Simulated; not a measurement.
Isoelectronic series with 80 electrons, all held in the configuration [Hg], which need not be the ground one along the series. All-electron calculation, Dirac Kohn-Sham, PBE, spin-unpolarised, spherical densities, point nucleus. Program: a radial shooting solver on a logarithmic mesh with Libxc functionals. Total energies (hartree) and mean radii <r> (bohr):

ion    E (hartree)  6s1/2   5d5/2   5d3/2
Hg     -19662.1543  2.697   1.530   1.460
Tl+    -20288.6656  2.389   1.407   1.352
Pb2+   -20927.8181  2.177   1.312   1.267
Bi3+   -21579.7320  2.015   1.236   1.196
Po4+   -22244.5444  1.885   1.172   1.136
At5+   -22922.4056  1.776   1.117   1.084
Rn6+   -23613.4777  1.682   1.068   1.038
Fr7+   -24317.9342  1.601   1.025  0.9963
Ra8+   -25035.9597  1.529  0.9862  0.9591
Ac9+   -25767.7502  1.464  0.9510  0.9251
Th10+  -26513.5130  1.406  0.9189  0.8940
Pa11+  -27273.4678  1.353  0.8894  0.8654
Np13+  -28836.8963  1.259  0.8367  0.8141
Pu14+  -29640.8759  1.218  0.8130  0.7910
Am15+  -30460.0612  1.179  0.7909  0.7694
Cm16+  -31294.7443  1.143  0.7701  0.7491
Bk17+  -32145.2350  1.109  0.7506  0.7299
Cf18+  -33011.8619  1.078  0.7321  0.7119
Es19+  -33894.9750  1.048  0.7147  0.6947
Fm20+  -34794.9464  1.019  0.6982  0.6785

Estimate the row of U12+.

Answer. E (hartree) -28047.8470; 6s1/2 1.304; 5d5/2 0.8620; 5d3/2 0.8388.

Run times: 21 timed runs behind this needed 0.25 to 5.3 s of wall time each (median 0.26 s), on one thread of Arm Neoverse N1. The hosts were shared, so the times are rough.
